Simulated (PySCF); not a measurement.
**n,2-dimethylpropanamide (SMILES N(C)C(=O)C(C)C)**

Geometry (Å), atoms numbered from 1 in this order:
```xyz
18

C     2.503   -0.173   -0.107
N     1.091   -0.042    0.126
C     0.161   -0.364   -0.813
O     0.451   -0.786   -1.917
C    -1.290   -0.152   -0.397
C    -1.902    0.929   -1.285
C    -2.045   -1.471   -0.519
H     2.968   -0.895    0.585
H     2.628   -0.540   -1.134
H     3.025    0.792   -0.009
H     0.767    0.295    1.022
H    -1.322    0.188    0.654
H    -1.841    0.621   -2.339
H    -2.959    1.096   -1.028
H    -1.368    1.887   -1.181
H    -3.115   -1.333   -0.300
H    -1.943   -1.860   -1.543
H    -1.648   -2.229    0.173
```

Computed with PySCF, quadratic response CAM-B3LYP/aug-cc-pVDZ first hyperpolarisability, Taylor convention, gas phase. Geometry: PBE0-D3(BJ)/def2-SVP.

(1) Give the tensor of the static β(0;0,0) in the axes of these coordinates.

Results:

(1) In au, Taylor convention; rows are the first index (the induced dipole):
|  | xx | yy | zz | xy | xz | yz |
| --- | --- | --- | --- | --- | --- | --- |
| x | +30.1 | -4.7 | +37.4 | +2.4 | +11.9 | +16.2 |
| y | +2.4 | -16.1 | +7.7 | -4.7 | +16.2 | -12.7 |
| z | +11.9 | -12.7 | -5.8 | +16.2 | +37.4 | +7.7 |

Norm of βᵢ = ⅓ Σⱼ (βᵢⱼⱼ + βⱼᵢⱼ + βⱼⱼᵢ): 63.5 au, hyper-Rayleigh value 32.9 au.

The PySCF run behind this (18 atoms in its input) needed 62 s (wall time) on one thread of Arm Neoverse V1, with a peak memory of 1.1 GiB. The host was shared, so the time is rough.
